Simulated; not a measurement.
Species: Sn III. Configuration: [Kr] 4d10 5s2 (the NIST ground configuration).

Calculated with a radial shooting solver on a logarithmic mesh with Libxc functionals: scalar-relativistic Kohn-Sham, PBE, spin-polarised, spherical densities, finite nucleus; Fermi nuclear charge, rms radius 4.6519 fm.

Energy parts (eV):
part                       energy
total                 -168065.025
kinetic                175465.109
electron-nucleus      -405572.430
Hartree                 66513.706
exchange-correlation    -4471.411

Orbitals (lengths in bohr, moments of r in powers of bohr; <r^-3> diverges for s and p1/2):
| orbital | occ. | eigenvalue (eV) | <r^4> | <1/r> | <r^-3> |
|---|---|---|---|---|---|
| 1s | 2 | -29030.09 | 3.406e-06 | 53.08 | - |
| 2s | 2 | -4397.440 | 0.0005925 | 12.11 | - |
| 2p | 6 | -3949.522 | 0.0004262 | 11.65 | 4696 |
| 3s | 2 | -862.7195 | 0.02645 | 4.302 | - |
| 3p | 6 | -716.3248 | 0.02799 | 4.095 | 869.5 |
| 3d | 10 | -490.9344 | 0.02549 | 3.865 | 119.6 |
| 4s | 2 | -151.3784 | 0.8562 | 1.695 | - |
| 4p | 6 | -107.1540 | 1.246 | 1.538 | 156.5 |
| 4d | 10 | -43.2093 | 3.620 | 1.222 | 14.66 |
| 5s | 2 | -26.0907 | 46.12 | 0.5812 | - |

The highest occupied level is 5s at -26.091 eV. The density falls to 0.001 e/bohr^3 at r = 3.69 bohr. The electron density at the nucleus is 1.966e+05 e/bohr^3 (large components only). For comparison, the ionisation energy in NIST's Atomic Spectra Database is 30.506 eV (measured). In exact Kohn-Sham theory the highest level is minus the ionisation energy, but local and semilocal functionals leave it too shallow, through self-interaction and a potential that decays too fast; potentials with the right tail come closer.

The calculation behind this took 0.16 s of wall time on one thread (processor not recorded).
